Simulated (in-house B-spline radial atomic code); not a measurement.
Configurations of Cm3+, with energies counted from [Rn] 5f7. Method: Dirac-Hartree-Fock, average of configuration, Fermi nucleus of rms radius 5.81532 fm. Calculated with a radial B-spline atomic code at the basis-set limit. Energies include first-order Breit, QED and recoil terms.

Occupations are held fixed; configurations that lie above the ionisation limit could autoionise.

| configuration | E - E(ref) (eV) | highest orbital | its <r> (bohr) |
| --- | --- | --- | --- |
| [Rn] 5f6 7s1 | 7.6242 | 7s1/2 | 3.106 |
| [Rn] 5f6 7p1 | 13.987 | 7p3/2 | 3.951 |
| [Xe] 4f14 5d10 5f7 6s2 6p5 7s1 | 28.662 | 7s1/2 | 3.133 |
| [Rn] 5f6 7g1 | 30.581 | 7g7/2 | 15.73 |
| [Xe] 4f14 5d10 5f7 6s2 6p5 8s1 | 41.382 | 8s1/2 | 5.755 |
| [Xe] 4f14 5d10 5f7 6s2 6p5 8d1 | 47.064 | 8d5/2 | 8.765 |
| [Xe] 4f14 5d9 5f7 6s2 6p6 6g1 | 150.97 | 6g7/2 | 10.89 |
| [Xe] 4f14 5d9 5f7 6s2 6p6 7g1 | 152.58 | 7g7/2 | 15.73 |

Problem. Order these further configurations by energy, lowest first.
A. [Rn] 5f6 5g1
B. [Xe] 4f14 5d9 5f7 6s2 6p6 9p1
C. [Xe] 4f14 5d10 5f7 6s2 6p5 10g1
D. [Xe] 4f14 5d9 5f7 6s2 6p6 9g1
E. [Rn] 5f6 7d1

Solution. E (20.954 eV), A (26.311 eV), C (53.647 eV), B (149.23 eV), D (154.35 eV).

Problem. How far above the reference does [Xe] 4f14 5d10 5f7 6s2 6p5 7d1 lie?

Solution. 41.862 eV; its least bound orbital is 7d5/2 with <r> = 5.328 bohr.

Problem. How far above the reference does [Rn] 5f6 8s1 lie?

Solution. 20.512 eV; its least bound orbital is 8s1/2 with <r> = 5.725 bohr.

Problem. How far above the reference does [Xe] 4f14 5d10 5f7 6s2 6p5 9s1 lie?

Solution. 46.763 eV; its least bound orbital is 9s1/2 with <r> = 9.081 bohr.

Time and hardware: 18 timed runs behind this took 1.6 to 7 s of wall time each (median 1.9 s), on one thread (processor not recorded).
